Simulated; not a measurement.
The gradient vanishes at this geometry of MoH5 (point group C4v).

```xyz
6

Mo     0.0000     0.0000     0.2658
H      0.0000     0.0000     1.9956
H      1.4471     0.0000    -0.5654
H      0.0000     1.4471    -0.5654
H     -1.4471     0.0000    -0.5654
H      0.0000    -1.4471    -0.5654
```
Charge 0, spin multiplicity 2.

Task: Is this stationary point a minimum or a saddle point for Hartree-Fock/def2-TZVP with def2 ECPs, unrestricted as run? Give the evidence from the Hessian.

Result: Saddle of order 2, 338i, 338i cm⁻¹. Vibrational wavenumbers (cm⁻¹): 338i, 338i, 828, 834, 834, 884 (the lowest ones). The lowest imaginary mode moves mainly H3, H5. Stepping along it and relaxing lowers the energy by 2.64 kcal/mol: the bonds are kept, in a shape that is five-coordinate with largest angles of 122° and 122° (that point against this one: H–Mo 1.65/1.68/1.71 against 1.67/1.73 Å; sorted bond angles differing by up to 29°), and the point group is then C2v (minimum). Another start of this set ends 15.0 kcal/mol lower than the final point (no longer a pentahydride but MoH3 with a loosely held H2; Cs; strongly spin-contaminated, with <S²> of 1.77). Spin–orbit coupling is left out, which matters for heavy atoms. The multiplicity was held at 2; other spin states were not compared, and one may lie lower. At the first point: <S²> is 0.87 against 0.75 for a pure state. At the end point: <S²> is 0.86 against 0.75 for a pure state.
